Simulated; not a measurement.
Dispersion coefficients C6 (hartree bohr^6) between ground-configuration atoms and ions, from the Casimir-Polder integral (3/pi) of alpha_A(iw) alpha_B(iw). Calculated with a radial shooting solver on a logarithmic mesh with Libxc functionals: scalar-relativistic Kohn-Sham, exchange-only LDA, spin-polarised, spherical densities, finite nucleus; open shells are filled with parallel spins first (spin-orbit coupling, left out, can overturn this in heavy ions); Fermi nuclear charge, rms radius of each element as measured or else 0.836 A^(1/3) + 0.57 fm. Response by self-consistent Sternheimer equations with the Hartree and adiabatic exchange-only LDA kernel, the relativistic mass of each level held fixed and spin-orbit coupling left out. For heavy and open-shell atoms this level of theory can miss by tens of per cent.

\begin{tabular}{lrrrrrrr}
C6 & Ag & Ar+ & Si+ & Sc2+ & Bk+ & V3+ & Ta \\ \hline
Ag & 414.3 &  &  &  &  &  &  \\
Ar+ & 104.5 & 33.53 &  &  &  &  &  \\
Si+ & 204.5 & 54.88 & 105.1 &  &  &  &  \\
Sc2+ & 73.49 & 23.23 & 37.84 & 16.33 &  &  &  \\
Bk+ & 460.2 & 117.4 & 227.1 & 82.82 & 512.1 &  &  \\
V3+ & 39.61 & 13.75 & 20.48 & 9.793 & 45.14 & 6.176 &  \\
Ta & 674.8 & 163.3 & 332.0 & 114.7 & 747.8 & 60.24 & 1107 \\
\end{tabular}

Static polarisabilities (bohr^3): Ag ([Kr] 4d10 5s1) 51.30, Ar+ ([Ne] 3s2 3p5) 7.332, Si+ ([Ne] 3s2 3p1) 19.72, Sc2+ ([Ar] 3d1) 5.657, Bk+ ([Rn] 5f9 7s1) 55.50, V3+ ([Ar] 3d2) 2.402, Ta ([Xe] 4f14 5d3 6s2) 86.74. The combination rule 2 Ca Cb / ((alpha_b/alpha_a) Ca + (alpha_a/alpha_b) Cb) gives 39.43 for Si+-Sc2+, against 37.84 from the integral.

Run times: 7 timed runs behind this took 0.39 to 2.1 s of wall time each (median 0.53 s), on one thread (processor not recorded).
